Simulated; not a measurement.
The nuclear charge of the americium ion Am+ is varied continuously with 94 electrons held in [Rn] 5f7 7s1. All-electron calculation, Dirac Kohn-Sham, PBE, spin-unpolarised, spherical densities, finite nucleus; open shells fill j = l - 1/2 first; Fermi nuclear charge, rms radius 5.9048 fm. Program: a radial shooting solver on a logarithmic mesh with Libxc functionals. By the Hellmann-Feynman theorem dE/dZ = E(electron-nucleus)/Z, the electronic potential at the nucleus (averaged over a nucleus of fixed radius).

| Z | E (hartree) | E(electron-nucleus)/Z (hartree) | HOMO | e(HOMO) (eV) | <r> HOMO (bohr) |
|---|---|---|---|---|---|
| 94.25 | -29874.6874 | -822.376 | 5f7/2 | -0.443 | 1.734 |
| 94.5 | -30080.7774 | -826.343 | 5f7/2 | -2.541 | 1.537 |
| 94.75 | -30287.8592 | -830.313 | 5f7/2 | -5.068 | 1.451 |
| 95 | -30495.9344 | -834.291 | 5f7/2 | -7.880 | 1.390 |
| 95.25 | -30705.0055 | -838.280 | 7s1/2 | -10.768 | 3.606 |
| 95.5 | -30915.0756 | -842.282 | 7s1/2 | -12.632 | 3.488 |
| 95.75 | -31126.1477 | -846.298 | 7s1/2 | -14.581 | 3.382 |
| 96 | -31338.2256 | -850.328 | 7s1/2 | -16.611 | 3.285 |

The central difference of E at Z = 95 is -834.293 hartree, to compare with the third column; the second derivative is -15.9 hartree. No converged solution with all levels bound was reached at Z = 94.

Run times: 9 timed runs behind this (1 unconverged or failed) lasted 0.26 to 2.6 s of wall time each (median 0.27 s), on one thread (processor not recorded).
